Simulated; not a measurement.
`O/C=[C](\S)[InH2]` → 2 C• + 5 H• + In• + O• + S•  (atomization)

Program: an electronic-structure code. Geometries: PBE0-D4/def2-TZVP. ΔE: electronic, gas phase. CBS: MP2 limit from def2 TZ/QZ plus the TZ coupled-cluster correction, frozen cores. This one scheme is used for every species, atoms too. For atomizations the MP2-based limit and the directly extrapolated one differ by several kJ/mol either way, and by 10 to 25 for some Ge, Se and Sn compounds, so smaller differences from it don't rank the levels. DFT in def2-TZVPP. B3LYP here is the variant with VWN-RPA as its local correlation; programs differ in this. HSE06 is defined as in plane-wave codes. No spin–orbit coupling; open shells (•) take unrestricted orbitals. Spin–orbit coupling would lower the free atoms: a little for C, O, S; strongly for In. Elements past krypton have def2 core potentials. Bonds to In are less sure, by a few kJ/mol each and by 10 to 20 or more in all where they break to atoms, as the def2 sets lack core-valence functions. Each species was taken in one conformer, which may not be the lowest.

| level | ΔE (kJ/mol) | difference from CCSD(T)/CBS |
| --- | --- | --- |
| LDA (SPW92) | 3907.4 | 587.5 |
| PBE-D4 | 3411.3 | 91.4 |
| B3LYP-D4 | 3292.9 | -27.0 |
| HSE06-D4 | 3330.7 | 10.8 |
| B2PLYP | 3256.7 | -63.2 |
| PBE | 3386.4 | 66.5 |
| r2SCAN | 3328.5 | 8.6 |
| PBE0 | 3306.8 | -13.1 |
| B3LYP | 3252.2 | -67.7 |
| LC-ωPBE | 3306.6 | -13.3 |
| CCSD(T)/def2-SVP | 3107.7 | -212.2 |
| MP2/def2-TZVPP | 3284.8 | -35.1 |
| CCSD(T)/def2-TZVPP | 3224.9 | -95.0 |
| MP2/def2-QZVPP | 3340.9 | 21.0 |
| HF/CBS(def2) | 2256.5 | -1063.4 |
| MP2/CBS(def2) | 3379.8 | 59.9 |
| CCSD(T)/CBS | 3319.9 | 0 |

Largest T1 diagnostic among the species: 0.015.

At CCSD(T), def2-SVP lies −212.2 kJ/mol from the extrapolated value and def2-TZVPP −95.0 kJ/mol: correlation converges slowly with the basis, and small sets miss more of it in the bonded molecule than in its fragments. Leaving LDA and LC-ωPBE aside and taking each functional with its dispersion term where it has one, the values, not all of them listed here, spread over 241.0 kJ/mol, from BHLYP-D4 to PBE-D4. LDA lies +521.0 kJ/mol from PBE without D4, its usual overbinding. The D4 term adds +40.7 kJ/mol with B3LYP and +21.2 kJ/mol with PBE0; it sums over pairs of atoms, weighted by their polarisabilities, and B3LYP, whose exchange is more repulsive, gets the larger term.

Wall times of runs on species here (10 atoms): PBE-D4/def2-TZVPP single point, 3.4 s; BHLYP-D4/def2-TZVPP single point, 4 s; B3LYP-D4/def2-TZVPP single point, 7.5 s; CCSD(T)/def2-SVP single point, 7.5 s; PBE0-D4/def2-TZVP relaxation, 92 s; PBE0-D4/def2-TZVP vibrational analysis, 3.5 min. They ran on 4 threads of Intel Xeon Platinum 8259CL. The hosts were shared, so the times are rough. The program was a development build.
